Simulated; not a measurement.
Reactions of C₂H₈BFSi (`BC(F)C[SiH3]`).

Computed with an electronic-structure code on PBE0-D4/def2-TZVP structures; ΔE is electronic, products minus reactants. CCSD(T)/CBS is the MP2 limit (def2-TZVPP, def2-QZVPP) plus CCSD(T) − MP2 in def2-TZVPP, frozen cores. This one scheme is used for every species. Functionals use def2-TZVPP. B3LYP here is the variant with VWN-RPA as its local correlation; programs differ in this. For Ga, Sc outer-core shells are correlated without core-valence functions, which leaves a few kJ/mol of doubt a bond. Scalar relativity is left out up to krypton. One conformer a species, not always the lowest.

```csv
reaction,B3LYP-D4 (kcal/mol)
`BC(F)C[SiH3]` + `N[SiH3]` → `[SiH3]N[SiH3]` + `BC(C)F`,-15.3
`BC(F)C[SiH3]` + `C=C=CN` → `BNC=C=C` + `FCC[SiH3]`,-38.6
`BC(F)C[SiH3]` + `C=[CH][GaH2]` → `[SiH3]/C=[CH]\[GaH2]` + `BC(C)F`,-1.1
`BC(F)C[SiH3]` + `CO[SiH3]` → `B[SiH2]OC` + `FCC[SiH3]`,4.8
`BC(F)C[SiH3]` + `[NH2][Sc]([OH])[O][SiH3]` → `[NH2][Sc]([O][SiH3])[O][SiH3]` + `BC(C)F`,-29.0
`BC(F)C[SiH3]` + `N[SiH](F)F` → `BN[SiH](F)F` + `FCC[SiH3]`,-33.5
`BC(F)C[SiH3]` + `C=CCS` → `C=CCS[SiH3]` + `BC(C)F`,-16.9
`BC(F)C[SiH3]` + acetone → `BCC(C)=O` + `FCC[SiH3]`,-2.2
`BC(F)C[SiH3]` + `[OH][Ga]([OH])[Cl]` → `[OH][Ga]([Cl])[O][SiH3]` + `BC(C)F`,-26.1
`BC(F)C[SiH3]` + `C#CO` → `BC(F)OC#C` + `C[SiH3]`,5.5
```

(1) Give the CCSD(T)/CBS values in the same order. (Estimate.)

Largest T1 diagnostic: 0.015, for `[NH2][Sc]([OH])[O][SiH3]`.

Results:

(1) The calculation gave: -14.8, -37.9, -1.1, 4.8, -28.7, -32.9, -16.4, -2.3, -25.2, 7.2 kcal/mol.

Wall-clock times of runs on species here (5 to 14 atoms): PBE0-D4/def2-TZVPP single point (24 runs), 0.45 to 6.5 s each on 2 to 4 threads, plus one NVIDIA H100 GPU for 2 of the runs; PBE0-D4/def2-TZVP vibrational analysis (22 runs), 10 s to 5.4 min each on 2 to 4 threads, plus one NVIDIA H100 GPU for 2 of the runs. They ran on various AMD EPYC, Arm Neoverse and Intel Xeon processors (where recorded). Some hosts and some GPUs were shared, so the times are rough. The program was a development build.
